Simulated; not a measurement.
Born–Oppenheimer molecular dynamics of F$_{2}$GeH$_{4}$ (7 atoms, charge 0, multiplicity 1). It starts at the highest image of a converged band. Of that band: Neighbouring images differ by up to 1.8 eV, so the band resolves the path poorly. A vibrational analysis at the climbing image gives one clearly imaginary mode, 1031i cm⁻¹: a first-order saddle point.

All numbers below come from an electronic-structure code, RKS B3LYP/def2-SVP.

* ensemble: NVE (velocity Verlet)
* time step: 0.5 fs
* steps asked: 200
* starting velocities drawn for: 300 K
* seed: 9955

First frame:

```xyz
7
Properties=species:S:1:pos:R:3
Ge -0.193 -0.016 -0.080
H -0.061 0.853 1.504
H 1.222 -0.588 0.053
H -0.535 1.278 -0.826
F -0.983 -1.226 -1.075
F -1.530 -0.610 1.362
H -0.866 0.203 1.752
```

Problem. What does the run give?

Solution. The run went to its last step.

- steps done: 200
- time covered: 100 fs
- mean temperature over the second half: 2024 K
- spread of the potential energy over the second half: 7.1 meV per atom
- mean potential energy of the second half above the start: -159.1 meV per atom

The conserved energy stayed within 0.12 meV per atom of its start (net change 0.085 meV per atom), so the integration is sound. The kinetic energy rose, since the run started high on the potential surface and went downhill. It ends in pieces (FGeH3 + FH), so much of that is their flight and rotation, not heat. A run of 0.1 ps of so small a system gives no equilibrium averages. The orbitals stay closed-shell, which can raise the energy where a bond breaks towards radicals; this wasn't checked here.

Problem. What happens to the structure?

Solution. Between its relaxed ends the band would form Ge1–F6, H2–H7 and break Ge1–H2, F6–H7. These pairs go: Ge1–F6 2.05 → 4.40 Å, H2–H7 1.06 → 5.59 Å, Ge1–H2 1.81 → 1.48 Å, F6–H7 1.12 → 0.94 Å. In the last frame they stand as before the step (other bonds may differ from the relaxed reactants and products). It ends as FGeH3 + FH. Pairs count as bonded within 1.25 times the sum of covalent radii (0.12 Å more for H–H). This is one draw of velocities; another would differ in detail.

Problem. How do temperature and energy run in time?

Solution. 
| time (fs) | T (K) | potential energy less start (eV) | conserved less start (meV/atom) |
| --- | --- | --- | --- |
| 0 | 300 | 0.000 | 0.00 |
| 5 | 129 | 0.111 | 0.09 |
| 10 | 104 | 0.127 | 0.07 |
| 15 | 347 | -0.031 | 0.00 |
| 20 | 412 | -0.072 | 0.07 |
| 25 | 680 | -0.245 | 0.00 |
| 30 | 770 | -0.304 | 0.05 |
| 35 | 1007 | -0.456 | 0.08 |
| 40 | 1421 | -0.724 | 0.02 |
| 45 | 1670 | -0.885 | 0.03 |
| 50 | 1847 | -1.000 | 0.02 |
| 55 | 1976 | -1.083 | 0.06 |
| 60 | 2106 | -1.167 | 0.07 |
| 65 | 2105 | -1.166 | 0.02 |
| 70 | 2042 | -1.126 | 0.03 |
| 75 | 2014 | -1.107 | 0.08 |
| 80 | 2128 | -1.181 | 0.04 |
| 85 | 2016 | -1.109 | 0.07 |
| 90 | 1930 | -1.053 | 0.04 |
| 95 | 1987 | -1.091 | 0.01 |
| 100 | 1984 | -1.088 | 0.08 |

Run time: 6.6 min on 1 thread of Arm Neoverse V2, with other jobs on the host, peak memory 0.18 GiB.
